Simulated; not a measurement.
All-electron atom: the francium ion Fr3+ in [Hg] 6p3.5 5f0.5 (fractional occupations, a model configuration). Method: scalar-relativistic Kohn-Sham, SCAN, spin-polarised, spherical densities, finite nucleus; open shells are filled with parallel spins first (spin-orbit coupling, left out, can overturn this in heavy ions); meta-GGA in the generalised Kohn-Sham scheme; Fermi nuclear charge, rms radius 5.6951 fm; computed with a radial shooting solver on a logarithmic mesh with Libxc functionals.

Normalised radial functions P(r) = r R(r), r in bohr:

r	5d up	5f up
0.003053	0.0003	0.0000
0.003526	0.0005	0.0000
0.004105	0.0007	0.0000
0.004779	0.0011	0.0000
0.005564	0.0017	0.0000
0.006477	0.0025	0.0000
0.00754	0.0037	0.0000
0.008778	0.0055	0.0000
0.01022	0.0081	0.0001
0.0118	0.0116	0.0001
0.01374	0.0170	0.0002
0.01599	0.0246	0.0003
0.01862	0.0353	0.0005
0.02168	0.0500	0.0009
0.02524	0.0701	0.0014
0.02938	0.0966	0.0024
0.0342	0.1308	0.0039
0.0395	0.1706	0.0063
0.04598	0.2203	0.0100
0.05353	0.2758	0.0158
0.06232	0.3326	0.0244
0.07255	0.3830	0.0369
0.08446	0.4154	0.0543
0.09832	0.4161	0.0777
0.1145	0.3706	0.1075
0.1322	0.2757	0.1412
0.1539	0.1187	0.1807
0.1792	-0.0847	0.2207
0.2086	-0.3039	0.2551
0.2428	-0.4925	0.2761
0.2827	-0.5993	0.2757
0.3291	-0.5803	0.2470
0.3831	-0.4165	0.1860
0.4424	-0.1417	0.0988
0.515	0.2300	-0.0200
0.5996	0.6058	-0.1545
0.698	0.9147	-0.2940
0.8126	1.0984	-0.4244
0.946	1.1283	-0.5315
1.101	1.0274	-0.6154
1.282	0.8412	-0.6683
1.481	0.6330	-0.6882
1.724	0.4194	-0.6825
2.007	0.2536	-0.6460
2.336	0.1366	-0.5845
2.72	0.0641	-0.5026
3.166	0.0251	-0.4064
3.686	0.0082	-0.3062
4.291	0.0021	-0.2132
4.955	0.0005	-0.1379
5.769	0.0001	-0.0776
6.716	0.0000	-0.0380
7.819	0.0000	-0.0159

5d up: eigenvalue -86.339 eV, 2 radial nodes at r = 0.169, 0.470 bohr, <r> = 1.03 bohr, 90 % of the charge inside 1.52 bohr. 5f up: eigenvalue -16.484 eV, 1 radial node at r = 0.503 bohr, <r> = 2.12 bohr, 90 % of the charge inside 3.45 bohr.

Empty levels of this run are not shown, since the potential may be unsettled where no density lies.

The run behind this needed 0.46 s (wall time) on one thread (processor not recorded).
